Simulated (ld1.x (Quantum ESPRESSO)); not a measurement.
# cadmium TM: all-electron and pseudo phase curves

* Element: cadmium (Cd)
* Generator: ld1.x (Quantum ESPRESSO) 7.5
* Type: norm-conserving Troullier–Martins (Kleinman–Bylander form)
* Functional: PBE
* Relativity: scalar-relativistic
* Frozen core: [Ar] 3d10 4s2
* Valence charge: 18
* Reference configuration: 4p6 4d10 5s1.75 5p0.25
* Partial waves: 5s (bound): rc 2.25 bohr; 4p (bound): rc 1.20 bohr; 4d (bound): rc 1.15 bohr
* Local potential: all-electron potential smoothed inside 1.65 bohr (lloc = -1)
* Core correction: Bessel-smoothed model core, default radius (core density twice the valence density)

Occupied shells without a wave of their own: 5p. They enter only through the test configuration that unscreens the potential, and ld1.x also counts them in the model core charge.

The phase is arctan(r·u′/u) with u = r·R(r), unwrapped; energies in Ry, scanned from -7 to 5 Ry. A pole is an energy at which the radial function vanishes at the test radius. The pseudo phase is shifted by a multiple of π to meet the all-electron one at the reference energy, and phase errors are pseudo minus all-electron; the curves can meet again beyond the range given. Levels narrower than the energy grid can be missing from the lists of poles.

```csv
channel,radius (bohr),reference energy (Ry),"poles, all-electron","poles, pseudo",unbroken range about the reference energy with phases within 0.05 rad,phase error 1 Ry above the reference energy (rad)
s,2.45,-0.44,2.02,"-3.78, 1.93",-3.7 to 3.8,-0.003
p,2.45,-4.96,"-4.93, 3.40","-4.93, 3.38",the whole range,+0.000
d,2.45,-0.90,-0.67,-0.67,below 2.2,+0.001
```

Note: ghost state, extra bound levels that the all-electron valence spectrum of the same l lacks: s at -51.5 eV. A true bound ghost makes a file unfit for plane-wave use. ld1.x takes every shell without a wave as core, so the model core holds the 5p electrons as well and exchange and correlation see them twice. This cancels in the reference configuration, but the file is broken for other ones, and its errors say nothing about a proper core correction.

Phases in the p channel:

```json
{"E (Ry)": "-7.00", "all-electron": "1.406", "pseudo": "1.406"}
{"E (Ry)": "-6.74", "all-electron": "1.402", "pseudo": "1.402"}
{"E (Ry)": "-6.48", "all-electron": "1.397", "pseudo": "1.397"}
{"E (Ry)": "-6.22", "all-electron": "1.392", "pseudo": "1.392"}
{"E (Ry)": "-5.96", "all-electron": "1.386", "pseudo": "1.386"}
{"E (Ry)": "-5.70", "all-electron": "1.378", "pseudo": "1.378"}
{"E (Ry)": "-5.44", "all-electron": "1.365", "pseudo": "1.365"}
{"E (Ry)": "-5.18", "all-electron": "1.328", "pseudo": "1.328"}
{"E (Ry)": "-4.92", "all-electron": "-1.609", "pseudo": "-1.609"}
{"E (Ry)": "-4.66", "all-electron": "-1.738", "pseudo": "-1.738"}
{"E (Ry)": "-4.40", "all-electron": "-1.758", "pseudo": "-1.758"}
{"E (Ry)": "-4.14", "all-electron": "-1.771", "pseudo": "-1.771"}
{"E (Ry)": "-3.88", "all-electron": "-1.782", "pseudo": "-1.782"}
{"E (Ry)": "-3.62", "all-electron": "-1.792", "pseudo": "-1.792"}
{"E (Ry)": "-3.36", "all-electron": "-1.803", "pseudo": "-1.803"}
{"E (Ry)": "-3.10", "all-electron": "-1.815", "pseudo": "-1.815"}
{"E (Ry)": "-2.84", "all-electron": "-1.829", "pseudo": "-1.828"}
{"E (Ry)": "-2.58", "all-electron": "-1.844", "pseudo": "-1.843"}
{"E (Ry)": "-2.32", "all-electron": "-1.861", "pseudo": "-1.861"}
{"E (Ry)": "-2.06", "all-electron": "-1.882", "pseudo": "-1.882"}
{"E (Ry)": "-1.80", "all-electron": "-1.907", "pseudo": "-1.907"}
{"E (Ry)": "-1.54", "all-electron": "-1.937", "pseudo": "-1.937"}
{"E (Ry)": "-1.28", "all-electron": "-1.976", "pseudo": "-1.976"}
{"E (Ry)": "-1.02", "all-electron": "-2.027", "pseudo": "-2.027"}
{"E (Ry)": "-0.76", "all-electron": "-2.097", "pseudo": "-2.096"}
{"E (Ry)": "-0.50", "all-electron": "-2.197", "pseudo": "-2.196"}
{"E (Ry)": "-0.24", "all-electron": "-2.350", "pseudo": "-2.349"}
{"E (Ry)": "0.02", "all-electron": "-2.597", "pseudo": "-2.596"}
{"E (Ry)": "0.28", "all-electron": "-2.992", "pseudo": "-2.990"}
{"E (Ry)": "0.54", "all-electron": "-3.489", "pseudo": "-3.489"}
{"E (Ry)": "0.80", "all-electron": "-3.902", "pseudo": "-3.902"}
{"E (Ry)": "1.06", "all-electron": "-4.165", "pseudo": "-4.166"}
{"E (Ry)": "1.32", "all-electron": "-4.327", "pseudo": "-4.329"}
{"E (Ry)": "1.58", "all-electron": "-4.433", "pseudo": "-4.434"}
{"E (Ry)": "1.84", "all-electron": "-4.507", "pseudo": "-4.508"}
{"E (Ry)": "2.10", "all-electron": "-4.561", "pseudo": "-4.563"}
{"E (Ry)": "2.36", "all-electron": "-4.604", "pseudo": "-4.605"}
{"E (Ry)": "2.62", "all-electron": "-4.638", "pseudo": "-4.639"}
{"E (Ry)": "2.88", "all-electron": "-4.666", "pseudo": "-4.668"}
{"E (Ry)": "3.14", "all-electron": "-4.690", "pseudo": "-4.692"}
{"E (Ry)": "3.40", "all-electron": "-4.712", "pseudo": "-4.714"}
{"E (Ry)": "3.66", "all-electron": "-4.732", "pseudo": "-4.734"}
{"E (Ry)": "3.92", "all-electron": "-4.750", "pseudo": "-4.753"}
{"E (Ry)": "4.18", "all-electron": "-4.768", "pseudo": "-4.771"}
{"E (Ry)": "4.44", "all-electron": "-4.786", "pseudo": "-4.790"}
{"E (Ry)": "4.70", "all-electron": "-4.803", "pseudo": "-4.808"}
{"E (Ry)": "4.96", "all-electron": "-4.822", "pseudo": "-4.828"}
```

Timing: the run behind this needed 1.6 s of wall time on one thread (processor not recorded).
